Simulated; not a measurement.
Intended: Cl$_{4}$Fe (SMILES [Cl][Fe-]([Cl])([Cl])[Cl]), charge -1, sextet, geometry from GFN2-xTB (such geometries of metal compounds can be far from the true shape) (a gas-phase anion, which may not be bound at this level), PBE/STO-3G.

The input:
Input:
```yaml
crystal:
  periodic: [false, false, false]
  atoms:
    - {symbol: Fe, position_ang: [-0.00000000, -0.00000000, -0.00000000]}
    - {symbol: Cl, position_ang: [1.71855113, -0.56358205, -1.20848796]}
    - {symbol: Cl, position_ang: [0.65566275, 0.46239914, 2.02182572]}
    - {symbol: Cl, position_ang: [-0.28677741, 0.52482840, -0.26105095]}
    - {symbol: Cl, position_ang: [-1.41828916, -1.64824508, 0.05683206]}
basis:
  gaussian:
    orbitals: STO-3G
hamiltonian:
  xc: pbe
total_charge: -1
magnetization: {spin_polarized: true, initial_magnetization: 5}
```

It wrote (shortened):

```
Functional definition: PBE
663 factors; integrals over basis functions are off by at most 1.9e-4 eV
mean field evaluation 1: about -83059.8669 eV, gradient 2.6e1 eV
mean field evaluation 2: about -83018.5663 eV, gradient 8.7e1 eV
mean field evaluation 4: about -83060.1082 eV, gradient 2.1e1 eV
mean field evaluation 8: about -83062.9022 eV, gradient 5.2e0 eV
mean field evaluation 16: about -83063.3376 eV, gradient 2.6e0 eV
mean field evaluation 32: about -83063.4641 eV, gradient 1.6e-4 eV
mean field evaluation 64: about -83062.6053 eV, gradient 7.1e0 eV
mean field evaluation 96: about -83063.4519 eV, gradient 6.4e-1 eV
mean field evaluation 128: about -83059.3035 eV, gradient 8.9e0 eV
mean field evaluation 160: about -83060.2418 eV, gradient 6.4e0 eV
mean field evaluation 192: about -83063.4548 eV, gradient 2.6e-4 eV
mean field -83063.46412362 eV, -3052.5260041048 hartree, gradient 2.5e-6 eV, S^2 8.750607; 11 other end points of the search recorded, 0 dependent functions left out
reference -83063.46415067 eV, -3052.5260050990 hartree; 50, 45 occupied and 4, 9 virtual orbitals, 663 factors
Total energy: -83063.46415067 eV, -3052.5260050990 hartree
```

**Question.** What went wrong, and how is it mended?

**Answer.** Two atoms were placed far too close. The run ends without an error, but with the wrong result: -3052.52601 Eh against -3070.04289 Eh for the correct input (17.52 Eh). Mend: move them back to a bonding distance.
```diff
-    - {symbol: Cl, position_ang: [-0.28677741, 0.52482840, -0.26105095]}
+    - {symbol: Cl, position_ang: [-0.95592471, 1.74942799, -0.87016982]}
```
